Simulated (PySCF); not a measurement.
**Shifts of the heteroatoms**

Numbering as in the mapped SMILES `[CH3:1]/[N:2]=[CH:3]\[C:4]#[C:5][C@@:6]1([SiH3:7])[CH2:8][C@H:9]1[F:10]`. Hydrogens are named by the atom that carries them. Ha(C8) is cis to F10 on the ring; Hb(C8) is trans to F10 on the ring.

No solvent model, no relativistic terms, one averaged value for each set of equivalent atoms, one computed conformer. GFN2-xTB structure; shielding tensors at PBE0/pcSseg-1 (GIAO); PySCF 2.14.0 with density-fitted response routines.

(1) What are the ¹⁹F shifts?

(2) What are the ²⁹Si shifts?

(3) Predict the ¹⁵N NMR data.

## Answers

(1) 
| atoms | environment | σ (ppm) | δ (ppm) |
| --- | --- | --- | --- |
| F10 | fluorine on an sp3 carbon | 402.2 | -202.4 |

Shieldings were converted by a linear fit to measured shifts: ¹⁹F: δ = 146.13 − 0.903σ +14.6 on sp3 carbon (rms 6.0 ppm, 223 shifts, 7.0 ppm with the 5 outliers that the fit left out vs CFCl3, solution or neat liquid). A few per cent of atoms miss by over 2 rms, more outside the fitted compound classes.

On a 500 MHz spectrometer ¹⁹F resonates near 470.5 MHz, so 1 ppm is 470.5 Hz.

(2) 
```json
{"atoms": "Si7", "environment": "silicon bonded to C, 3 H", "σ (ppm)": "407.5", "δ (ppm)": "-55.0"}
```

Shieldings were converted by a linear fit to measured shifts: ²⁹Si: δ = 279.94 − 0.822σ (rms 8.9 ppm, 72 shifts, 25.8 ppm with the 6 outliers that the fit left out vs TMS, solution or neat liquid). A few per cent of atoms miss by over 2 rms, more outside the fitted compound classes.

On a 600 MHz spectrometer ²⁹Si resonates near 119.2 MHz, so 1 ppm is 119.2 Hz.

(3) 
```json
{"atoms": "N2", "environment": "imine nitrogen", "σ (ppm)": "-145.9", "δ (ppm)": "-13.6"}
```

Shieldings were converted by a linear fit to measured shifts: ¹⁵N: δ = -148.07 − 0.921σ (rms 6.3 ppm, 71 shifts vs CH3NO2, solution or neat liquid). A few per cent of atoms miss by over 2 rms, more outside the fitted compound classes.

On a 400 MHz spectrometer ¹⁵N resonates near 40.5 MHz, so 1 ppm is 40.5 Hz.

Cost: the PBE0/pcSseg-1 NMR shielding run behind this (20 atoms in its input) took 1.9 min of wall time on one thread of Arm Neoverse N1, with a peak memory of 0.99 GiB. The host was shared with other jobs.
